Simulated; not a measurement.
All-electron atom: Lr XXXII in [Xe] 4f14 5d4.

Calculated with a radial shooting solver on a logarithmic mesh with Libxc functionals: Dirac Kohn-Sham, LB94 model potential, spin-unpolarised, spherical densities, finite nucleus; open shells fill j = l - 1/2 first; Fermi nuclear charge, rms radius 5.95 fm (estimated from 0.836 A^(1/3) + 0.57 fm).

Energy parts (eV):
kinetic: 1343374.98
electron-nucleus: -2646306.93
Hartree: 302636.14
(The LB94 potential has no energy functional, so no total or exchange-correlation energy is given.)

Orbitals (lengths in bohr, moments of r in powers of bohr; r(max) is where P^2 peaks; r(90%) holds 90 % of the orbital's charge):
orbital  occ.  eigenvalue (eV)      <r>  r(90%)    r(max)  <1/r>  small-component weight
1s1/2       2        -154643.1  0.01142  0.0215  0.006489  152.7                1.67e-01
2s1/2       2        -30990.98  0.04696  0.0751   0.04040  39.79                4.04e-02
2p1/2       2        -30113.73  0.03723  0.0642   0.02763  40.00                4.08e-02
2p3/2       4        -23234.72  0.04909  0.0799   0.03816  26.06                3.26e-02
3s1/2       2        -8785.785   0.1231   0.182    0.1150  14.24                1.41e-02
3p1/2       2        -8366.261   0.1146   0.174    0.1054  14.21                1.41e-02
3p3/2       4        -6733.354   0.1356   0.203    0.1259  10.50                1.17e-02
3d3/2       4        -6067.730   0.1161   0.181   0.09589  10.41                1.16e-02
3d5/2       6        -5761.288   0.1221   0.188    0.1012  9.763                1.10e-02
4s1/2       2        -3032.241   0.2643   0.378    0.2542  6.124                5.37e-03
4p1/2       2        -2833.528   0.2603   0.378    0.2488  6.040                5.30e-03
4p3/2       4        -2380.390   0.2993   0.431    0.2870  4.768                4.36e-03
4d3/2       4        -2064.884   0.2914   0.430    0.2730  4.611                4.16e-03
4d5/2       6        -1985.123   0.3022   0.444    0.2833  4.382                3.96e-03
4f5/2       6        -1572.290   0.2814   0.429    0.2334  4.174                3.64e-03
4f7/2       8        -1549.224   0.2864   0.436    0.2379  4.088                3.55e-03
5s1/2       2        -1351.345   0.5119   0.717    0.5031  2.951                2.13e-03
5p1/2       2        -1263.901   0.5199   0.732    0.5089  2.867                2.05e-03
5p3/2       4        -1122.880   0.5831   0.817    0.5751  2.399                1.74e-03
5d3/2       4        -988.1365   0.6039   0.856    0.5913  2.260                1.59e-03
5d5/2       0        -964.0011   0.6204   0.878    0.6089  2.178                1.53e-03

The highest occupied level is 5d3/2 at -988.14 eV. The electron density at the nucleus is 1.577e+07 e/bohr^3. Summed over all electrons, <r^2> = 7.736 bohr^2, which gives a Langevin (diamagnetic) susceptibility term of -6.13 x 10^-6 cm^3/mol. The density falls to 0.001 e/bohr^3 at r = 1.41 bohr. For comparison, the ionisation energy in NIST's Atomic Spectra Database is 985 eV (theoretical). In exact Kohn-Sham theory the highest level is minus the ionisation energy, but local and semilocal functionals leave it too shallow, through self-interaction and a potential that decays too fast; potentials with the right tail come closer.

Beside tabulated values, note that spin-unpolarised runs miss the spin-polarisation part of the exchange energy of open shells.

Time and hardware: the run behind this took 0.2 s of wall time on one thread (processor not recorded).
